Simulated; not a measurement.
A set of 12 reactions (ligand exchange), with CCSD(T)/CBS values in kJ/mol:

```json
{"reaction": "`C[SiH2][CH2][GeH3]` + `CC(=O)O` → `C[SiH2]OC(C)=O` + `[CH3][GeH3]`", "ΔE": "-83.3"}
{"reaction": "`[CH3][GeH2][SeH]` + `C[SiH2]O` → `C[SiH2][O][GeH2][CH3]` + H₂Se", "ΔE": "16.3"}
{"reaction": "`CO[SiH2]CN` + `[NH2][GeH3]` → `CO[SiH2][NH][GeH3]` + CH₃NH₂", "ΔE": "-85.5"}
{"reaction": "`CBOC=O` + `O[SiH2][SiH3]` → `CBO[SiH2][SiH3]` + `O=CO`", "ΔE": "-29.0"}
{"reaction": "`C[Si](F)(Cl)C#N` + `[OH][AlH2]` → `C[Si](F)(Cl)[O][AlH2]` + `C#N`", "ΔE": "-109.5"}
{"reaction": "`[CH3][AlH][CH]1CC1` + `FCS` → `[CH3][AlH][S]CF` + `C1CC1`", "ΔE": "-113.1"}
{"reaction": "`B[SiH](O)[SiH3]` + `OB(O)O` → `OB(O)O[SiH3]` + `B[SiH2]O`", "ΔE": "-85.6"}
{"reaction": "`C#C[SiH2][AlH][Cl]` + `N[SiH3]` → `[SiH3][NH][AlH][Cl]` + `C#C[SiH3]`", "ΔE": "-104.4"}
{"reaction": "`[SiH3][CH2][AlH][S][SiH3]` + `NB[SeH]` → `[SiH3]NB[SeH]` + `[CH3][AlH][S][SiH3]`", "ΔE": "-32.7"}
{"reaction": "`CB(O)/C=C/F` + CH₃SH → `CSB(C)O` + `C=CF`", "ΔE": "-46.4"}
{"reaction": "`C[SiH2]OB(O)O` + `FC(F)(F)[TeH]` → `OB(O)[Te]C(F)(F)F` + `C[SiH2]O`", "ΔE": "80.2"}
{"reaction": "`[SiH3][SiH2][GeH2][SiH2][SiH3]` + `NCF` → `FCN[SiH2][SiH3]` + `[SiH3][SiH2][GeH3]`", "ΔE": "-2.0"}
```

Isolated molecules relaxed with PBE0-D4/def2-TZVP; ΔE leaves out vibrations. CCSD(T)/CBS adds triple-zeta CCSD(T) − MP2 to the extrapolated MP2 energy (def2 sets, frozen cores). This one scheme is used for every species. DFT in def2-TZVPP. B3LYP here is the variant with VWN-RPA as its local correlation; programs differ in this. Elements past krypton have def2 core potentials. For Ge, Se, Te outer-core shells are correlated without core-valence functions, which leaves a few kJ/mol of doubt a bond. Scalar relativity is left out up to krypton. Each species was taken in one conformer, which may not be the lowest.

(1) Give the mean, mean absolute and largest difference (level minus CCSD(T)/CBS, kJ/mol) for: PBE-D4, r2SCAN-D4, PBE0-D4, B3LYP-D4, ωB97M-V, B2PLYP, PBE, MP2/def2-TZVPP, CCSD(T)/def2-TZVPP, MP2/def2-QZVPP, SCS-MP2/def2-QZVPP, HF/CBS(def2), MP2/CBS(def2), CCSD/CBS(def2). (Estimate.)

The largest T1 diagnostic in the set is 0.016, for `O=CO` (customary mark 0.02).

CCSD(T)/CBS is a level of theory with its own doubt, and the functionals carry their triple-zeta basis error, so these figures describe this set and don't rank the functionals.

Results:

(1) The program gave:
| level | mean | mean absolute | largest |
| --- | --- | --- | --- |
| PBE-D4 | 8.4 | 11.0 | 30.7 |
| r2SCAN-D4 | 1.7 | 3.0 | 10.5 |
| PBE0-D4 | 6.2 | 7.6 | 20.9 |
| B3LYP-D4 | 0.2 | 2.2 | 5.4 |
| ωB97M-V | 0.2 | 2.3 | -5.0 |
| B2PLYP | -1.3 | 3.3 | -8.7 |
| PBE | 8.6 | 10.3 | 29.4 |
| MP2/def2-TZVPP | -2.1 | 2.7 | -9.2 |
| CCSD(T)/def2-TZVPP | -0.1 | 1.6 | -4.6 |
| MP2/def2-QZVPP | -2.3 | 3.0 | -8.8 |
| SCS-MP2/def2-QZVPP | -3.7 | 4.4 | -13.7 |
| HF/CBS(def2) | -8.2 | 16.1 | 32.2 |
| MP2/CBS(def2) | -2.0 | 3.2 | -8.1 |
| CCSD/CBS(def2) | -0.7 | 2.1 | 5.4 |

Wall times of runs on species here (3 to 17 atoms): PBE-D4/def2-TZVPP single point (47 runs), 0.35 to 9 s each on 2 to 4 threads, plus one NVIDIA H100 GPU for 7 of the runs; B3LYP-D4/def2-TZVPP single point (47 runs), 0.35 to 15 s each on 2 to 4 threads, plus one NVIDIA H100 GPU for 7 of the runs; B97M-V/def2-TZVPP single point (32 runs), 0.85 to 19 s each on 2 to 4 threads, plus one NVIDIA H100 GPU for one of the runs; MP2/def2-QZVPP single point (39 runs), 3.6 to 52 s each on 2 to 4 threads, plus one NVIDIA H100 GPU for 8 of the runs; PBE0-D4/def2-TZVP relaxation (47 runs), 1.3 s to 4.5 min each on 2 to 4 threads, plus one NVIDIA H100 GPU for 8 of the runs; PBE0-D4/def2-TZVP vibrational analysis (31 runs), 3.6 s to 5.4 min each on 2 to 4 threads, plus one NVIDIA H100 GPU for one of the runs. They ran on various AMD EPYC, Arm Neoverse and Intel Xeon processors (where recorded). Some hosts and some GPUs were shared, and the program was a development build.
